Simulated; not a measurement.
## Redistribution: CHBr2F + C4H7F → CH2Br2 + C4H6F2

Species: CHBr2F (dibromofluoromethane) `FC(Br)Br`, singlet; C4H7F `C/C=C(/C)F`, singlet; CH2Br2 `BrCBr`, singlet; C4H6F2 `C/C=C(\F)CF`, singlet. The partners trade F for H; both sit on C, so the bond types are kept.

Shapes, held fixed at every level: PBE0-D4/def2-TZVP. Flexible molecules stand in one conformer, not always the lowest. Programs: an electronic-structure code. The zero-point and thermal change to 298 K, harmonic and unscaled (PBE0-D4/def2-TZVP), is +2.5 kJ/mol.

```json
{"level": "HF/def2-TZVPP", "kind": "Hartree–Fock", "ΔH(298 K) (kJ/mol)": "-5.0", "less CCSD(T)/def2-TZVPP": "-13.3"}
{"level": "PBE-D4/def2-TZVPP", "kind": "GGA", "ΔH(298 K) (kJ/mol)": "+20.2", "less CCSD(T)/def2-TZVPP": "+11.9"}
{"level": "PBE0-D4/def2-TZVPP", "kind": "global hybrid", "ΔH(298 K) (kJ/mol)": "+13.7", "less CCSD(T)/def2-TZVPP": "+5.4"}
{"level": "wB97M-V/def2-TZVPP", "kind": "range-separated hybrid", "ΔH(298 K) (kJ/mol)": "+12.2", "less CCSD(T)/def2-TZVPP": "+3.9"}
{"level": "MP2/def2-TZVPP", "kind": "perturbation theory", "ΔH(298 K) (kJ/mol)": "+11.2", "less CCSD(T)/def2-TZVPP": "+2.9"}
{"level": "CCSD/def2-SVP", "kind": "coupled cluster or CI", "ΔH(298 K) (kJ/mol)": "+5.1", "less CCSD(T)/def2-TZVPP": "-3.2"}
{"level": "CCSD/def2-TZVPP", "kind": "coupled cluster or CI", "ΔH(298 K) (kJ/mol)": "+5.2", "less CCSD(T)/def2-TZVPP": "-3.1"}
{"level": "CCSD(T)/def2-TZVPP", "kind": "coupled cluster or CI", "ΔH(298 K) (kJ/mol)": "+8.3", "less CCSD(T)/def2-TZVPP": "0.0"}
```

The highest level, CCSD(T)/def2-TZVPP, gives ΔH(298 K) = +8.3 kJ/mol; the levels span -5.0 to +20.2. They disagree on the sign: 7 of 8 are positive. The column of differences is taken from that level and isn't an error. No measured value is set beside it here. Relativity is left out for Br. Outer-core shells of Br are correlated in most correlated rows, in sets that cover them unevenly.

Time and hardware: 24 timed runs behind this (inputs of 5 to 12 atoms) needed 1.2 s to 8.4 min of wall time each (median 5.5 s), on 4 threads of Arm Neoverse V1 or Intel Xeon 6975P-C (where recorded). For example: PBE-D4/def2-TZVPP single point (4 runs), 1.2 to 4.2 s each; CCSD(T)/def2-SVP single point (4 runs), 1.6 to 17 s each; wB97M-V/def2-TZVPP single point (4 runs), 4.2 to 20 s each; PBE0-D4/def2-TZVP vibrational analysis (4 runs), 26 s to 4.8 min each. The times give a sense of scale, and aren't a controlled comparison. Some hosts were shared, and the program was a development build.
